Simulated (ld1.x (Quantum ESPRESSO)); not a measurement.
actinium: excitation energies, all-electron against TM

| Quantity | Value |
| --- | --- |
| Element | Ac |
| Generator | ld1.x (Quantum ESPRESSO) 7.5 |
| Type | norm-conserving Troullier–Martins (Kleinman–Bylander form) |
| Functional | LDA (PZ) |
| Relativity | scalar-relativistic |
| Frozen core | [Xe] 4f14 5d10 |
| Valence charge | 11 |
| Reference configuration | 5f0 6s2 6p6 6d1 7s1 7p0 (charge +1) |
| Partial waves | 6s (bound): rc 2.15 bohr; 6p (bound): rc 2.75 bohr; 6d (bound): rc 2.65 bohr; 5f (bound, empty): rc 1.95 bohr |
| Local potential | all-electron potential smoothed inside 2.15 bohr (lloc = -2) |
| Core correction | none |

Occupied shells without a wave of their own: 7s. They enter only through the test configuration that unscreens the potential.

Energies are relative to the spin-unpolarised reference configuration 5f0 6s2 6p6 6d1 7s1 7p0; without spin polarisation the order of configurations can differ from experiment. Spin-polarised rows fill each open shell by Hund’s rule, majority spin first.

| valence configuration | charge | ΔE all-electron (eV) | error AE − PS (meV) |
| --- | --- | --- | --- |
| 5f0 6s2 6p6 6d1 7s0 7p0 | +2 | 11.527 | +201 |
| 5f0 6s2 6p6 6d0 7s0 7p0 | +3 | 28.790 | +276 |
| 5f0 6s2 6p6 6d1 7s0 7p1 | +1 | 3.671 | +228 |
| 5f0 6s2 6p6 6d2 7s1 7p0 | 0 | -4.683 | -2.1 |
| 5f0 6s2 6p6 6d0 7s2 7p1 | 0 | -4.967 | -112 |
| 5f0 6s2 6p5 6d1 7s2 7p0 | +1 | 18.028 | -231 |
| 5f0 6s2 6p6 6d1 7s1 7p0 (spin-polarised) | +1 | -0.426 | +4.5 |
| 5f0 6s2 6p6 6d1 7s2 7p0 (spin-polarised) | 0 | -6.542 | -121 |

Question: What are ΔE and the potential's error for 5f0 6s2 6p6 6d1 7s2 7p0?

Answer: ΔE = -6.459 eV all-electron; the error (AE − PS) is -123 meV.

Levels in the configuration 5f0 6s2 6p6 6d0 7s2 7p1:

```json
{"level": "6s", "all-electron (eV)": "-43.158", "pseudo (eV)": "-43.140"}
{"level": "6p", "all-electron (eV)": "-22.441", "pseudo (eV)": "-22.441"}
{"level": "7s", "all-electron (eV)": "-5.220", "pseudo (eV)": "-5.068"}
{"level": "7p", "all-electron (eV)": "-1.998", "pseudo (eV)": "-2.026"}
```

The 7s level has no wave, so the channel is fitted at the deeper level alone: the likely source of the large errors.

Time and hardware: the calculation behind this took 2.5 s (wall time) on one thread (processor not recorded).
